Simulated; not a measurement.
A set of 12 reactions (redistribution), with CCSD(T)/CBS values in kJ/mol:

```tsv
reaction	ΔE
`[SiH]Br` + `[OH][Ti]([Cl])([Cl])[Cl]` → `O[SiH]` + `[Cl][Ti]([Cl])([Cl])[Br]`	-26.1
`CN[SiH2]F` + `BNBNC` → `BN[SiH2]NC` + `CNBF`	29.4
`CO[SiH](O)[SiH](O)O` + `C[N](C)[GaH2]` → `CN(C)[SiH](O)O` + `CO[SiH](O)[GaH2]`	-41.6
`C[O][Al]([O]C)[O]C` + `OB(S)Cl` → `C[O][Al]([Cl])[O]C` + `COB(O)S`	-77.1
`[CH3][Y]([NH2])[F]` + `F[Si](F)(F)F` → `[NH2][Y]([F])[F]` + `C[Si](F)(F)F`	-124.5
`Cl[SiH2]I` + `[OH][AlH][CH2]F` → `FC[SiH2]I` + `[OH][AlH][Cl]`	-80.5
`[SH][GaH2]` + `[CH3][Al]([OH])[OH]` → `[OH][GaH][SH]` + `[CH3][AlH][OH]`	78.8
`O[SiH2]CCl` + `B[N](C)[GeH3]` → `C[N]([GeH3])[SiH2]O` + `BCCl`	78.8
`CB([SiH3])Cl` + `C#[C][InH2]` → `CB[SiH3]` + `C#[C][InH][Cl]`	-25.5
`[SiH3]S[SiH2]S[SiH3]` + `BOC[SiH2]Cl` → `BO[SiH2]S[SiH3]` + `[SiH3]SC[SiH2]Cl`	-63.9
`[NH]=[Ta]([NH2])([NH2])[F]` + `F[Si]N([SiH3])[SiH3]` → `[NH]=[Ta]([NH2])([F])[F]` + `N[Si]N([SiH3])[SiH3]`	-2.1
`[SiH3][SnH2][SiH3]` + `CB(C)N[SiH3]` → `[SiH3][NH][SnH2][SiH3]` + `CB(C)[SiH3]`	174.8
```

Program: an electronic-structure code. Geometries: PBE0-D4/def2-TZVP. ΔE: electronic, gas phase. CCSD(T)/CBS adds triple-zeta CCSD(T) − MP2 to the extrapolated MP2 energy (def2 sets, frozen cores). This one scheme is used for every species. Functionals use def2-TZVPP. def2 core potentials past Kr. For Br, Ga, Ge, I, In, Sn, Ta, Ti, Y outer-core shells are correlated without core-valence functions, which leaves a few kJ/mol of doubt a bond. Scalar relativity is left out up to krypton. Each species was taken in one conformer, which may not be the lowest.

(1) Give the mean, mean absolute and largest difference (level minus CCSD(T)/CBS, kJ/mol) for: PBE-D4, r2SCAN-D4, PBE0-D4, ωB97X-V, ωB97M-V, PBE, r2SCAN, HF/def2-TZVPP, MP2/def2-TZVPP, HF/def2-QZVPP, MP2/def2-QZVPP, SCS-MP2/def2-QZVPP, HF/CBS(def2), CCSD/CBS(def2). (Best estimate.)

The largest T1 diagnostic in the set is 0.024, for `[OH][Ti]([Cl])([Cl])[Cl]` (customary mark 0.02).

CCSD(T)/CBS is a level of theory with its own doubt, and the functionals carry their triple-zeta basis error, so these figures describe this set and don't rank the functionals.

Results:

(1) Computed: 
```json
{"level": "PBE-D4", "mean": "2.3", "mean absolute": "8.6", "largest": "-17.7"}
{"level": "r2SCAN-D4", "mean": "0.1", "mean absolute": "4.5", "largest": "-12.9"}
{"level": "PBE0-D4", "mean": "1.1", "mean absolute": "6.0", "largest": "11.7"}
{"level": "ωB97X-V", "mean": "-1.1", "mean absolute": "4.9", "largest": "14.2"}
{"level": "ωB97M-V", "mean": "0.2", "mean absolute": "4.9", "largest": "12.1"}
{"level": "PBE", "mean": "2.9", "mean absolute": "8.7", "largest": "-15.8"}
{"level": "r2SCAN", "mean": "0.3", "mean absolute": "4.4", "largest": "-12.5"}
{"level": "HF/def2-TZVPP", "mean": "-3.2", "mean absolute": "9.4", "largest": "22.8"}
{"level": "MP2/def2-TZVPP", "mean": "-0.5", "mean absolute": "3.7", "largest": "-15.2"}
{"level": "HF/def2-QZVPP", "mean": "-3.5", "mean absolute": "9.0", "largest": "19.8"}
{"level": "MP2/def2-QZVPP", "mean": "-1.0", "mean absolute": "2.5", "largest": "-16.9"}
{"level": "SCS-MP2/def2-QZVPP", "mean": "-1.4", "mean absolute": "2.1", "largest": "-9.6"}
{"level": "HF/CBS(def2)", "mean": "-3.6", "mean absolute": "8.9", "largest": "19.4"}
{"level": "CCSD/CBS(def2)", "mean": "0.0", "mean absolute": "2.2", "largest": "9.1"}
```

Wall-clock times of runs on species here (3 to 16 atoms): PBE-D4/def2-TZVPP single point (48 runs), 0.4 to 9.5 s each on 2 to 4 threads, plus one NVIDIA H100 GPU for 7 of the runs; r2SCAN-D4/def2-TZVPP single point (48 runs), 0.8 to 13 s each on 2 to 4 threads, plus one NVIDIA H100 GPU for 7 of the runs; B97M-V/def2-TZVPP single point (36 runs), 1.1 to 13 s each on 2 to 4 threads, plus one NVIDIA H100 GPU for 2 of the runs; MP2/def2-QZVPP single point (41 runs), 4 to 53 s each on 2 to 4 threads, plus one NVIDIA H100 GPU for 8 of the runs; PBE0-D4/def2-TZVP relaxation (48 runs), 2.1 s to 4.9 min each on 2 to 4 threads, plus one NVIDIA H100 GPU for 9 of the runs; PBE0-D4/def2-TZVP vibrational analysis (36 runs), 6 s to 7.9 min each on 2 to 4 threads, plus one NVIDIA H100 GPU for 3 of the runs. They ran on various AMD EPYC, Arm Neoverse and Intel Xeon processors (where recorded). Some hosts and some GPUs were shared, so the times are rough. The program was a development build.
